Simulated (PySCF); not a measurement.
**Trend along the sixth-period p block: MSe molecules**

PBE0 with double-zeta basis sets in PySCF, for the lowest determinant that a PBE0 search found; no spin–orbit coupling. De refers to high-spin ground-configuration atoms. A positive dipole means M(−)Se(+).

| M | basis | state (unpaired electrons) | Re (Å) | ωe (cm⁻¹) | De (eV) | μ (D) |
| --- | --- | --- | --- | --- | --- | --- |
| Tl | def2-SVP | doublet (π ↑) | 2.731 | 178 | 2.83 | -3.46 |
| Pb | def2-SVP | singlet (closed shell) | 2.421 | 294 | 4.22 | -3.71 |
| Bi | def2-SVP | doublet (π ↑) | 2.436 | 288 | 2.77 | -2.78 |
| At | def2-SVP | doublet (π ↑) | 2.562 | 241 | 2.05 | -1.10 |

Task: By what factor does the well depth vary along the series?

Result: At PBE0 it runs from 2.05 eV (AtSe) to 4.22 eV (PbSe), a factor of 2.06.

The state changes along the series, so neighbouring rows are not always alike in their bonding.

Spin–orbit coupling is left out, which matters for elements this heavy, above all for dissociation energies. States were picked by a PBE0 search and need not be the measured ground states.
